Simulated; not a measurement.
Reactions of C₂H₅GeN, SMILES `[GeH3][N]1C=C1`.

Gas-phase electronic energies from the program, PBE0-D4/def2-TZVP geometries. CCSD(T)/CBS adds triple-zeta CCSD(T) − MP2 to the extrapolated MP2 energy (def2 sets, frozen cores). This one scheme is used for every species. For Ge outer-core shells are correlated without core-valence functions, which leaves a few kJ/mol of doubt a bond. Scalar relativity is left out up to krypton. Each species was taken in one conformer, which may not be the lowest.

Q: Order these by ΔE at CCSD(T)/CBS, lowest first. (Estimate.)
A. `[GeH3][N]1C=C1` + `O[SiH2]S` → `O[SiH2][S][GeH3]` + `C1=CN1`
B. `[GeH3][N]1C=C1` + `BO` → `B[O][GeH3]` + `C1=CN1`
C. `[GeH3][N]1C=C1` + `C=CO[SiH2]F` → `F[SiH2][O][GeH3]` + `C=CN1C=C1`
D. `[GeH3][N]1C=C1` + `C[SiH](F)S` → `F[SiH](S)[GeH3]` + `CN1C=C1`
E. `[GeH3][N]1C=C1` + `[CH3][Al]1[CH]=[CH]1` → `[GeH3][Al]1[CH]=[CH]1` + `CN1C=C1`
F. `[GeH3][N]1C=C1` + `BNC=C` → `B[NH][GeH3]` + `C=CN1C=C1`

A: C (-0.85 eV), A (-0.64 eV), B (-0.37 eV), F (-0.13 eV), E (+0.11 eV), D (+0.47 eV).

Largest T1 diagnostic: 0.014, for `BO`.

Wall-clock times of runs on species here (5 to 10 atoms): PBE0-D4/def2-TZVP relaxation (16 runs), 3.9 to 61 s each; PBE0-D4/def2-TZVP vibrational analysis (13 runs), 13 s to 3.7 min each. They ran on 2 to 4 threads of various AMD EPYC and Arm Neoverse processors (where recorded). Some hosts were shared, and the program was a development build.
